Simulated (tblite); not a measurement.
Compound: C9H8O2Si.
Numbering: `[O:1]=[CH:2][O:3][c:4]1[cH:5][cH:6][cH:7][c:8]2[c:9]1[CH:10]=[CH:11][SiH2:12]2` (hydrogens: H13 on C2; H14 on C5; H15 on C6; H16 on C7; H17 on C10; H18 on C11; H19, H20 on Si12)

Structure used (GFN2-xTB), in Å, numbered top down from 1:
```xyz
20
C9H8O2Si angstrom
O     -3.7118   -0.7115    0.0863
C     -3.0808   -1.1796   -0.8127
O     -1.8285   -0.9284   -1.1548
C     -1.0599    0.0120   -0.4578
C     -1.5697    1.2474   -0.0809
C     -0.7528    2.1555    0.5689
C      0.5730    1.8448    0.8416
C      1.0906    0.6239    0.4617
C      0.2690   -0.3072   -0.1958
C      0.9163   -1.5625   -0.5474
C      2.2052   -1.6829   -0.2097
Si     2.8184   -0.1218    0.6485
H     -3.4717   -1.9403   -1.5136
H     -2.5977    1.4935   -0.2943
H     -1.1568    3.1130    0.8614
H      1.2008    2.5616    1.3508
H      0.3410   -2.3245   -1.0533
H      2.7684   -2.5748   -0.4289
H      3.8293    0.6104   -0.1166
H      3.2126   -0.3178    2.0437
```

Level: GFN2-xTB in tblite, geometry and Hessian alike; calculated harmonic values, unscaled, isolated species. Against measured fundamentals such values can be off by several per cent, at times by over 20. Modes of hydrogen on silicon can be 10 to 20 % off. One conformer, not necessarily the lowest.

Harmonic wavenumbers (cm⁻¹): 28.1, 92.5, 133.6, 166.1, 179.2, 236.8, 298.3, 322.4, 378.2, 422.1, 452.2, 467.3, 482.6, 528.3, 551.8, 567.2, 607.1, 655.2, 667.4, 754.0, 765.0, 779.5, 797.8, 813.7, 836.4, 860.4, 896.2, 914.1, 920.8, 933.7, 1084.3, 1110.3, 1129.0, 1160.2, 1187.4, 1218.7, 1237.3, 1297.1, 1335.0, 1367.7, 1419.9, 1440.3, 1559.2, 1580.2, 1596.0, 1788.4, 2252.6, 2262.1, 2804.1, 3070.8, 3075.0, 3089.9, 3098.9, 3112.6.

A = 1633, B = 599.0, C = 456.6 MHz; mass 176.029 u (most abundant isotopes); point group C1, symmetry number 1.

Task: Zero-point energy?

Result: ½Σν̃ = 30393 cm⁻¹ = 86.90 kcal/mol.

Task: Entropy at 350 K, 1 bar (ideal gas, RRHO, classical rotation)?

Result: Translation 42.23, rotation 31.43, vibration 37.65: S = 111.3 cal/(mol K).

Task: And Cp and H(350 K) − H(0)?

Result: Cp = 51.13 cal/(mol K), of which vibrations give 43.18 (their classical limit is 54 R = 107.3); H(350 K) − H(0) = 9.96 kcal/mol without the zero-point energy, 7.18 from vibrations.

Task: How do the functions run with temperature in this model?

Result: 
```csv
T (K),S (cal/(mol K)),Cp (cal/(mol K)),H − H(0) (kcal/mol),G − H(0) (kcal/mol),ln q(vib)
150,80.6,24.6,2.33,-9.75,3.04
250,96.3,38.3,5.48,-18.61,5.73
298.15,103.6,44.7,7.48,-23.42,7.11
400,118.5,56.7,12.66,-34.74,10.11
600,145.0,73.8,25.85,-61.16,16.07
900,178.1,88.7,50.45,-109.80,24.55
```

q(vib) and H(0) count from the zero-point level.

Task: Blend soft modes into free rotors: weight 1/[1 + (100 cm⁻¹/ν̃)⁴] for the oscillator and the rest for a rotor with moment μB/(μ + B), μ = h/(8π²ν), B = 10⁻⁴⁴ kg m². What vibrational entropy results?

Result: 35.04 cal/(mol K) in place of 37.65, which changes −T·S at 350 K by +0.92 kcal/mol.

Task: What must be added to the electronic energy to get the Gibbs energy at 350 K and 1 bar?

Result: ZPE + [H(350 K) − H(0)] − T·S = 86.90 + 9.96 − 38.96 = 57.90 kcal/mol.

Hindered rotation and anharmonicity are outside this model. Other conformers, if any are populated, would add a mixing term that is left out. The structure is chiral; the term R ln 2 for an equal mix with its mirror image is left out.

Time: 0.94 s. Hardware: Arm Neoverse V2, one thread, no GPU, shared host with 96 logical CPUs at a one-minute load of 39. This covers the Hessian and the dipole derivatives.
